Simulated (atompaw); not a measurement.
# PBE PAW (atompaw) dataset for neodymium, scalar-relativistic all-electron reference.

Input for atompaw 4.2.0.5:

```
Nd 60
GGA-PBE scalarrelativistic loggrid 2001 logderivrange -5 5 251
6 6 5 4 0 0
6 0 1.5
6 1 0
5 2 1.5
4 3 3
0 0 0
c
c
c
c
v
v
c
c
c
v
v
c
c
v
c
3
3.00 2.50 2.35 1.90
n
n
y
0.6
n
y
0.05
y
2.15
n
custom rrkj gramschmidtortho sinc
4 1 ultrasoft
2.30
2.45
2.10
3.00
3.00
3.00
3.00
3.00
PWSCFOUT
UPFDX 0.0125d0 UPFXMIN -7.d0 UPFZMESH 60.d0
END
```

Command:

```bash
atompaw < Nd.input > Nd.log
```

Resulting log (summary file):

```
[... start of the log left out ...]
         rc =    3.0056744871783279
        irc =         1514
   rc_shape =    2.5056895315827905
    rc_vloc =    2.3582448358957802
    rc_core =    1.9008187925617051
   Vloc: Non norm-conserving form with l= 4;e=   1.0000E+00
   Projector type: RRKJ pseudization + Gram-Schmidt ortho.
   Sinc^2 compensation charge shape zeroed at   2.5057E+00

 Number of basis functions     8
 No.   n  nodes  l      Energy         Cp coeff         Occ
  1    5    4    0   -0.3150508E+01  0.1000000E+01  0.2000000E+01
  2    6    5    0   -0.2637656E+00 -0.4688641E-01  0.1500000E+01
  3    5    3    1   -0.1756573E+01  0.1000000E+01  0.6000000E+01
  4    6    4    1   -0.8786847E-01 -0.2945368E+00  0.0000000E+00
  5    5    2    2   -0.1786822E+00  0.1000000E+01  0.1500000E+01
  6  999    3    2    0.6000000E+00 -0.1105639E+00  0.0000000E+00
  7  999    1    3    0.5000000E-01  0.1000000E+01  0.0000000E+00
  8  999    2    3    0.2150000E+01  0.3164711E+00  0.0000000E+00

 Eigenvalues of overlap operator (in the basis of projectors):
    1       -4.89896938E-02
    2        6.28964207E-03
    3        7.30670345E-03
    4        9.49743392E-01
    5        5.37904658E+00
    6        6.40310051E+00
    7        6.54439628E+01
    8        7.94457005E+01

The overlap operator has at least one negative eigenvalue!
It might be not positive definite...
Program is stopping.
This probably means that your projectors are too similar
or that your PAW basis is incomplete.
Advice: try to change your input parameters (f.i. : reference energies).
```

The run stopped because the overlap operator built from these waves and projectors is not positive definite.

The run took about 15 s on one core of a shared server CPU.
